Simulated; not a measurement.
Neutral hydrogen, 1 electrons, occupied as 1s1.

Calculated with a radial shooting solver on a logarithmic mesh with Libxc functionals: scalar-relativistic Kohn-Sham, OLYP, spin-polarised, spherical densities, finite nucleus; open shells are filled with parallel spins first; Gaussian nuclear charge, rms radius 0.8783 fm.

Energy parts (hartree):
total: -0.49867
kinetic: 0.49868
electron-nucleus: -0.99803
Hartree: 0.30869
exchange-correlation: -0.30801

Orbitals (lengths in bohr, moments of r in powers of bohr):
| orbital | occ. | eigenvalue (hartree) | <1/r> |
|---|---|---|---|
| 1s up | 1 | -0.27129 | 0.9980 |

The highest occupied level is 1s up at -7.382 eV. The electron density at the nucleus is 0.3273 e/bohr^3 (large components only). Summed over all electrons, <r^2> = 3.222 bohr^2, which gives a Langevin (diamagnetic) susceptibility term of -2.55 x 10^-6 cm^3/mol.

Time and hardware: the run behind this took 0.06 s of wall time on one thread (processor not recorded).
